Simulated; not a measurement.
The numbers below are computed, except where a source is named.
These are the eigenvalues of the occupied orbitals of an atom or ion with whole-number occupations (eV). Level of theory: non-relativistic Kohn-Sham, LDA (Slater exchange, Perdew-Wang correlation), spin-unpolarised, spherical densities, point nucleus (a radial shooting solver on a logarithmic mesh with Libxc functionals).

orbital  eigenvalue
1s        -97111.72
2s        -17751.53
2p        -17205.54
3s        -5310.503
3p        -5045.827
3d        -4551.192
4s        -2111.479
4p        -1989.694
4d        -1764.500
4f        -1460.672

Which element is it, and in what charge state? The configuration may be excited.

Answer. Z = 90, thorium, charge +35: Th35+ in [Kr] 4d10 4f9. The list shows which subshells hold electrons but not how many an open one holds; the 1s level, -3568.8 hartree, gives Z - s = 84.5 by -(Z - s)^2/2, which with screening narrows Z to a few neighbours, and the depths of the outer levels then fix element, charge and occupations together.

Timing: the calculation behind this took 0.09 s (wall time) on one thread (processor not recorded).
